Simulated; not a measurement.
GaC6⁺. Total charge 1; singlet. Geometry relaxed at r2SCAN-D4/def2-SVP.

Cartesian coordinates in Å:
```
Ga 2.221 2.334 -0.031
C 0.251 -0.252 -0.906
C -1.113 -1.174 0.017
C 0.650 0.688 -0.011
C -1.209 -0.591 1.207
C -0.545 -1.257 -1.179
C -0.254 0.253 0.904
```

The restricted singlet is unstable towards broken spin symmetry in Hartree–Fock (as tested in another run); at r2SCAN-D4/def2-SVP this wasn't settled. The structure comes from a short search, and lower isomers may exist.

**Question.** Estimate the harmonic wavenumbers at RKS r2SCAN-D4/def2-SVP (unscaled). Is this a minimum?

**Answer.** 98, 125, 162, 467, 505, 531, 558, 602, 722, 1196, 1224, 1243, 1556, 1817, 1835 cm⁻¹. Yes, no mode is imaginary beyond noise. Zero-point energy 75.6 kJ/mol. Hardware: 4 threads of Arm Neoverse N1 on a shared host. Wall time 94 s.
